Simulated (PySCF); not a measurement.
# Correlation energy of Ra⁴⁴⁺ (radium, charge +44)

Starting occupation: [Kr] 4d8, 4d3/2 with m_j = -3/2, -1/2, +1/2, +3/2, 4d5/2 with m_j = -1/2, +1/2, +3/2, +5/2. Calculation: PySCF 2.14, in an uncontracted even-tempered set (16 s from 5.8 bohr⁻², ratio 2.8; 14 p from 7.5 bohr⁻², ratio 2.8; 9 d from 7.5 bohr⁻², ratio 2.8; 3 f from 32 bohr⁻², ratio 3); X2C-1e with screened-nucleus spin-orbit coupling, Gaussian nucleus. Frozen: [Ar] 3d10; 16 electrons correlated; the 90 highest virtual spinors left out.

MP2 pair energies summed by pair of shells (mhartree):

| pair | energy | share (%) |
| --- | --- | --- |
| 4d3/2-4d5/2 | -71.65 | 20.6 |
| 4d5/2-4p3/2 | -56.17 | 16.2 |
| 4d3/2-4p3/2 | -46.66 | 13.4 |
| 4d3/2-4d3/2 | -36.02 | 10.4 |
| 4d5/2-4d5/2 | -28.39 | 8.2 |
| 4p1/2-4p3/2 | -15.51 | 4.5 |
| 4p3/2-4p3/2 | -14.45 | 4.2 |
| 4d3/2-4s1/2 | -13.27 | 3.8 |
| 4d5/2-4p1/2 | -13.26 | 3.8 |
| 4d5/2-4s1/2 | -13.07 | 3.8 |
| 4d3/2-4p1/2 | -12.70 | 3.7 |
| 4p3/2-4s1/2 | -12.38 | 3.6 |
| 4p1/2-4s1/2 | -6.11 | 1.8 |
| 4p1/2-4p1/2 | -4.33 | 1.2 |
| 4s1/2-4s1/2 | -3.22 | 0.9 |

Total MP2 correlation energy: -347.20 mhartree.

At this charge the one-electron X2C treatment keeps the bare 1/r₁₂, with no two-electron picture change or Breit term. The effect here is smaller than on the frozen 1s shell.

Run time: the PySCF run behind this took 0.75 s (wall time) on one thread of Intel Xeon Platinum 8375C. The host was shared with other jobs, which can slow a run. Work shared with other runs, such as the integrals, isn't counted.
